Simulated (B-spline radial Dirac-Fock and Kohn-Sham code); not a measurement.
# Binding energies of Am²⁴⁺

System: the Am²⁴⁺ ion in the configuration [Xe] 4f14 5d3; nuclear rms radius 5.9048 fm (A = 243).

Level of theory: relaxed Dirac-Fock hole states (ΔSCF) with Breit and QED corrections and a finite nucleus; a radial atomic solver. Electron correlation is not included. Energies are counted from the vacuum level.

All terms are in eV, carry their sign (relaxation lowers the binding energy) and add up to the binding energy; ⟨r⟩ is the mean radius of the orbital in the initial state.

| subshell | −ε (Koopmans) | relaxation | Gaunt | retardation | QED | binding energy | ⟨r⟩ (bohr) |
| --- | --- | --- | --- | --- | --- | --- | --- |
| K (1s) | 126507.9 | -95.10 | -595.36 | 57.89 | -287.48 | 125587.9 | 0.013 |
| L1 (2s) | 24598.5 | -52.20 | -73.81 | 5.82 | -48.58 | 24429.7 | 0.054 |
| L2 (2p1/2) | 23742.8 | -58.21 | -123.84 | 11.49 | -4.56 | 23567.7 | 0.043 |
| L3 (2p3/2) | 19243.0 | -51.55 | -77.21 | 18.69 | -6.51 | 19126.4 | 0.054 |
| M1 (3s) | 6798.2 | -25.23 | -15.04 | 1.22 | -11.43 | 6747.7 | 0.140 |
| M2 (3p1/2) | 6409.2 | -26.85 | -25.03 | 1.91 | -1.42 | 6357.8 | 0.131 |
| M3 (3p3/2) | 5351.9 | -23.33 | -15.17 | 3.86 | -1.77 | 5315.5 | 0.150 |
| M4 (3d3/2) | 4743.9 | -27.00 | -11.31 | 1.14 | 0.77 | 4707.5 | 0.130 |
| M5 (3d5/2) | 4534.8 | -25.85 | -8.03 | 1.24 | 0.26 | 4502.4 | 0.135 |
| N1 (4s) | 2232.7 | -7.53 | -3.75 | 0.33 | -3.09 | 2218.7 | 0.303 |
| N2 (4p1/2) | 2054.0 | -7.72 | -6.21 | 0.47 | -0.32 | 2040.2 | 0.300 |
| N3 (4p3/2) | 1768.1 | -6.16 | -3.49 | 0.98 | -0.43 | 1759.0 | 0.335 |
| N4 (4d3/2) | 1483.5 | -6.56 | -2.15 | 0.20 | 0.23 | 1475.2 | 0.331 |
| N5 (4d5/2) | 1430.8 | -6.11 | -1.35 | 0.23 | 0.10 | ? | 0.341 |
| N6 (4f5/2) | 1057.9 | -6.98 | -0.25 | -0.05 | 0.22 | 1050.9 | 0.325 |
| N7 (4f7/2) | 1043.9 | -6.74 | 0.12 | -0.04 | 0.17 | 1037.4 | 0.330 |
| O1 (5s) | 921.5 | -1.05 | -1.09 | 0.10 | -0.88 | 918.6 | 0.604 |
| O2 (5p1/2) | 842.0 | -1.05 | -1.69 | 0.13 | -0.08 | 839.3 | 0.619 |
| O3 (5p3/2) | 761.5 | -0.79 | -0.96 | 0.29 | -0.11 | 760.0 | 0.677 |
| O4,5 (5d) | 639.7 | -0.65 | -0.40 | 0.07 | 0.05 | 638.8 | 0.732 |

Q: Which binding energy belongs in the row of N5 (4d5/2)?

A: 1423.7 eV, the sum of the terms in that row (to rounding).

For the deepest level, K (1s), the Breit terms make up -0.428 % of the binding energy, QED -0.229 % and orbital relaxation -0.076 %.

Spin-orbit splittings: 2p 4441.3 eV, 3p 1042.4 eV, 3d 205.1 eV, 4p 281.2 eV, 4d 51.51 eV, 4f 13.48 eV, 5p 79.37 eV.

Going to the tabulated ground configuration of the next ion removes an electron from O4,5 (5d), computed at 638.8 eV. NIST lists 646 ± 4 eV as the ionisation energy of this species (theoretical), +7.23 eV from the computed value. Where a p, d or f shell is open in either ion the computed value averages over both j values and all terms, while the table refers to the lowest levels; that difference holds spin-orbit splitting (largest in heavy or highly charged ions), term energies where several electrons share open shells, and correlation, and it can reach 10 % or more.
